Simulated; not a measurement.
Harmonic frequencies (cm⁻¹) at PBE0-D4/def2-TZVP from the program: 16, 100, 180, 223, 235, 280, 336, 464, 503, 584, 670, 900, 919, 967, 989, 1107, 1186, 1237, 1311, 1396, 1416, 1475, 1491, 1493, 1501, 1938, 2975, 3021, 3024, 3083, 3086, 3102, 3117.

Each molecule was computed in one conformer, which needn't be the lowest.

(1) Which molecule is it?
A. `C[CH](C)[AlH][NH2]`
B. `C[CH](C)[AlH][Cl]`
C. `O[Si](O)(O)[O][AlH2]`
D. `[AlH2][N]([SiH3])[SiH3]`

Answers

(1) B.

Wall-clock times of runs on species here: PBE0-D4/def2-TZVP vibrational analysis (4 runs), 86 s to 6 min each. They ran on 2 to 4 threads of various AMD EPYC and Intel Xeon processors (where recorded), plus one NVIDIA H100 GPU for one of the runs. Some shared hosts and GPUs; development build.
